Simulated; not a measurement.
Consider the cleavage of the Si–Si bond: `F[C@H]1O[Si@H]1[SiH3]` + `NC(Cl)=[Se]` → `[SiH3]NC(Cl)=[Se]` + `FC1O[SiH2]1`.

Computed with an electronic-structure code on PBE0-D4/def2-TZVP structures; ΔE is electronic, products minus reactants. CBS: MP2 limit from def2 TZ/QZ plus the TZ coupled-cluster correction, frozen cores. Functionals use def2-TZVPP. B3LYP here is the variant with VWN-RPA as its local correlation; programs differ in this. For Se outer-core shells are correlated without core-valence functions, which leaves a few kJ/mol of doubt a bond. Scalar relativity is left out up to krypton. One conformer a species, not always the lowest.

Question: Is it downhill or uphill in electronic energy at CCSD(T)/CBS, and by how much? (An estimate is asked.)

Answer: Computed: Downhill: ΔE = -10.2 kcal/mol.

Question: What do these levels give: PBE-D4, B3LYP-D4, B2PLYP, r2SCAN, PBE0, B3LYP, MP2/def2-TZVPP, CCSD/def2-TZVPP, HF/def2-QZVPP, MP2/def2-QZVPP, SCS-MP2/def2-QZVPP, HF/CBS(def2)? (An estimate is asked.)

Answer: the program gave: PBE-D4 -4.8, B3LYP-D4 -9.0, B2PLYP -10.0, r2SCAN -7.3, PBE0 -5.5, B3LYP -8.0, MP2/def2-TZVPP -12.7, CCSD/def2-TZVPP -10.4, HF/def2-QZVPP -11.8, MP2/def2-QZVPP -12.7, SCS-MP2/def2-QZVPP -12.8, HF/CBS(def2) -11.8 kcal/mol.

Largest T1 diagnostic among the species: 0.016.

From PBE to PBE0 (25 % exact exchange), in def2-TZVPP and without D4, ΔE moves by −1.3 kcal/mol. The D4 term adds −1.0 kcal/mol with B3LYP and −0.5 kcal/mol with PBE0; it sums over pairs of atoms, weighted by their polarisabilities, and B3LYP, whose exchange is more repulsive, gets the larger term.

Wall-clock times of runs on species here (6 to 10 atoms): PBE-D4/def2-TZVPP single point (4 runs), 2.2 to 3.6 s each; B3LYP-D4/def2-TZVPP single point (4 runs), 3.1 to 8 s each; PBE0-D4/def2-TZVP relaxation (4 runs), 21 to 51 s each; CCSD(T)/def2-TZVPP single point (4 runs), 45 s to 4.8 min each. They ran on 2 to 4 threads of various AMD EPYC and Arm Neoverse processors. The hosts were shared, and the program was a development build.
